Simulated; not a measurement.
Reaction (substitution at a C–O bond): `BCCO` + HI → `BCCI` + H₂O

Gas-phase electronic energies from the program, PBE0-D4/def2-TZVP geometries. CCSD(T)/CBS adds triple-zeta CCSD(T) − MP2 to the extrapolated MP2 energy (def2 sets, frozen cores). This one scheme is used for every species. Functionals use def2-TZVPP. Elements past krypton have def2 core potentials. For I outer-core shells are correlated without core-valence functions, which leaves a few kJ/mol of doubt a bond. Each species was taken in one conformer, which may not be the lowest.

```csv
level,ΔE (kcal/mol)
r2SCAN,-9.5
HF/def2-QZVPP,-6.6
```

(1) What does CCSD(T)/CBS give? (Best estimate.)

Largest T1 diagnostic among the species: 0.010.

## Answers

(1) Computed: -12.8 kcal/mol. The listed levels differ from it by 3.3, 6.2 kcal/mol.

The D4 term adds −1.5 kcal/mol with B3LYP and −0.8 kcal/mol with PBE0; it sums over pairs of atoms, weighted by their polarisabilities, and B3LYP, whose exchange is more repulsive, gets the larger term. In def2-TZVPP, CCSD(T) changes the Hartree–Fock value by −4.0 kcal/mol (the triples alone add −0.8 kcal/mol) and MP2 changes it by −6.9 kcal/mol.

B3LYP here is the variant with VWN-RPA as its local correlation; programs differ in this.

CCSD(T)/CBS has its own doubt, a few kJ/mol and more with outer-core shells, so smaller differences from it don't rank the levels.

Wall-clock times of runs on species here (2 to 11 atoms): PBE0-D4/def2-TZVPP single point (4 runs), 0.2 to 2.4 s each; CCSD(T)/def2-TZVPP single point (4 runs), 0.3 s to 2.3 min each. They ran on 2 to 4 threads of Arm Neoverse V1 or Intel Xeon 6975P-C (where recorded). Some hosts were shared, and the program was a development build.
